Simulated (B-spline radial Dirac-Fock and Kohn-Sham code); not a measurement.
Two-hole binding energies of Fm³¹⁺

System: the Fm³¹⁺ ion, [Xe] 4f14 5d1.

These are calculated numbers from a radial atomic solver; the model is relaxed Dirac-Fock hole states (ΔSCF) with Breit and QED corrections and a finite nucleus. U is the two-hole binding energy less the two single-hole energies, the effective repulsion of the holes after relaxation. Each two-hole energy is an average over J within one jj subconfiguration.

```csv
holes,E(a) (eV),E(b) (eV),E(ab) (eV),U (eV)
1s⁻²,142868.0,142868.0,288161.2,2425.2
1s⁻¹ 3p1/2⁻¹,142868.0,7719.9,150847.6,259.8
1s⁻¹ 3d5/2⁻¹,142868.0,5427.3,?,?
2p1/2⁻¹ 2p3/2⁻¹,27589.9,21814.3,49819.8,415.6
2s⁻¹ 3p3/2⁻¹,28532.5,6345.9,35046.6,168.2
2p3/2⁻¹ 3s⁻¹,21814.3,8148.1,30140.2,177.8
2p3/2⁻¹ 3p1/2⁻¹,21814.3,7719.9,29727.7,193.6
2p3/2⁻¹ 3d3/2⁻¹,21814.3,5688.6,27692.0,189.1
3p3/2⁻²,6345.9,6345.9,12816.9,125.1
4d3/2⁻²,1966.4,1966.4,3999.4,66.5
4d5/2⁻²,1897.9,1897.9,3861.0,65.2
4f5/2⁻²,1488.7,1488.7,3046.5,69.1
5p1/2⁻²,1190.3,1190.3,2423.5,42.8
5p3/2⁻²,1072.7,1072.7,2183.1,37.6
```

Problem. Give the missing two-hole energy and U.

Solution. E(ab) = 148475.9 eV and U = 180.6 eV.
